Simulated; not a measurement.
Problem. Isoelectronic series with 20 electrons, all held in the configuration [Ar] 4s2, which need not be the ground one along the series. Method: scalar-relativistic Kohn-Sham, PBE, spin-polarised, spherical densities, point nucleus; computed with a radial shooting solver on a logarithmic mesh with Libxc functionals. Total energies (hartree) and orbital eigenvalues (hartree):

ion,E (hartree),4s,3p
Ca,-680.32517,-0.13841,-1.02928
Ni8+,-1493.18584,-4.42836,-9.76735
Kr16+,-2642.77174,-13.02567,-25.96366
Ru24+,-4139.80337,-25.87385,-49.53371
Nd40+,-8241.8725,-64.89144,-119.3344
Er48+,-10893.4031,-91.53258,-165.9861
Os56+,-13988.6514,-123.3892,-220.8398
Po64+,-17573.7504,-160.9611,-284.2395
U72+,-21711.9589,-204.9395,-356.5878
Fm80+,-26493.9081,-256.3167,-438.3506
Hs88+,-32058.4128,-316.6040,-530.0581
Lv96+,-38641.6003,-388.3359,-632.2962

Estimate the row of Te32+.

Solution. E (hartree) -5999.45783; 4s -43.09648; 3p -80.59589.

Time and hardware: 13 timed runs behind this took 0.1 to 0.12 s of wall time each (median 0.11 s), on one thread (processor not recorded).
